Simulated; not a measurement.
Reactions of CH$_{8}$O$_{3}$Si$_{2}$ (`C[SiH](O)[SiH](O)O`).

Calculated with an electronic-structure code (gas phase, PBE0-D4/def2-TZVP geometries, no zero-point term in ΔE). CCSD(T)/CBS adds triple-zeta CCSD(T) − MP2 to the extrapolated MP2 energy (def2 sets, frozen cores). This one scheme is used for every species. DFT in def2-TZVPP. For Br, Ge outer-core shells are correlated without core-valence functions, which leaves a few kJ/mol of doubt a bond. Scalar relativity is left out up to krypton. One conformer a species, not always the lowest.

| reaction | ωB97M-V (kcal/mol) |
| --- | --- |
| `C[SiH](O)[SiH](O)O` + `O[SiH](S)Cl` → `O[SiH](O)S[SiH](O)Cl` + `C[SiH2]O` | -23.5 |
| `C[SiH](O)[SiH](O)O` + `[OH][GeH3]` → `O[SiH](O)[O][GeH3]` + `C[SiH2]O` | -37.7 |
| `C[SiH](O)[SiH](O)O` + HBr → `C[SiH](O)Br` + `O[SiH2]O` | -31.8 |
| `C[SiH](O)[SiH](O)O` + `O[SiH](Cl)[O][GeH3]` → `C[Si@@H](O)O[Si@H](O)Cl` + `O[SiH](O)[GeH3]` | -29.8 |
| `C[SiH](O)[SiH](O)O` + `O=CO[SiH2][SiH3]` → `C[SiH2][SiH](O)O` + `O=C(O)O[SiH2][SiH3]` | 19.6 |
| `C[SiH](O)[SiH](O)O` + `C[NH][Al]([F])[F]` → `C[Si@H](O)[Si@H](O)F` + `C[NH][Al]([OH])[F]` | 0.4 |
| `C[SiH](O)[SiH](O)O` + `O[SiH3]` → `C[SiH](O)O[SiH3]` + `O[SiH2]O` | -37.6 |
| `C[SiH](O)[SiH](O)O` + `N[SiH](Cl)Cl` → `O[SiH](O)N[SiH](Cl)Cl` + `C[SiH2]O` | -24.4 |
| `C[SiH](O)[SiH](O)O` + `O[SiH](S)Cl` → `C[Si@@H](O)[Si@H](O)Cl` + `O[SiH](O)S` | -1.2 |
| `C[SiH](O)[SiH](O)O` + `C=CC(F)Cl` → `C=C[SiH](O)[SiH](O)O` + `CC(F)Cl` | -0.2 |

Give the CCSD(T)/CBS values in the same order. (An estimate is asked.)

Computed: -23.1, -37.6, -31.5, -29.1, 21.5, 0.9, -37.3, -24.1, -1.4, -0.7 kcal/mol.

Largest T1 diagnostic: 0.016, for `O=CO[SiH2][SiH3]`.

Wall-clock times of runs on species here (2 to 15 atoms): PBE0-D4/def2-TZVPP single point (27 runs), 0.4 to 13 s each on 2 to 4 threads, plus one NVIDIA H100 GPU for 9 of the runs; PBE0-D4/def2-TZVP vibrational analysis (15 runs), 3.5 s to 3.8 min each on 2 to 4 threads, plus one NVIDIA H100 GPU for one of the runs. They ran on various AMD EPYC, Arm Neoverse and Intel Xeon processors (where recorded). Some hosts and some GPUs were shared, so the times are rough. The program was a development build.
